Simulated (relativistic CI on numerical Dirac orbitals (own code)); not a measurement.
Method of calculation: Dirac-Coulomb-Breit CI, orbitals from a KLI potential per configuration, QED by a radiative potential, unscaled Slater integrals (own radial code, finite nucleus).

The strongest absorption lines from the ground level of an ion, among the configurations computed and to levels below about 147000 eV (vacuum wavelength in nm, gf): 0.00844 (0.0072), 0.00853 (0.013), 0.00872 (0.027), 0.00876 (0.011), 0.00913 (0.07), 0.00926 (0.033), 0.01055 (0.32), 0.01112 (0.22).

(1) Which ion is it?
A. Cf⁹⁴⁺
B. Fl¹¹²⁺
C. Cf⁹⁶⁺
D. Pb⁸⁰⁺

Results:

(1) C. Cf⁹⁶⁺ has 2 electrons and the ground level 1s² ¹S0; the strongest line goes to 1s2p ¹P°1. The pattern of lines fixes the number of electrons, and along that sequence the line energies rise steadily with the charge (about as its square where n changes within one kind of shell, about linearly where n is kept but much faster in heavy ions where fine structure, which grows about as Z⁴, sets the gap, and irregularly where shells cross), which fixes Z. Configurations outside the model, such as inner-shell arrays, can give stronger lines. At this charge energies of transitions that change n are usually good to better than 1 %, and those within a shell (Δn = 0) to a few per cent.

LS names give the leading component of a level, which can be under half, so a name can repeat, a term be missing and a line seem to break the LS rules.

Run time: a run of the calculation behind this took 3.9 s of wall time on one thread (processor not recorded).
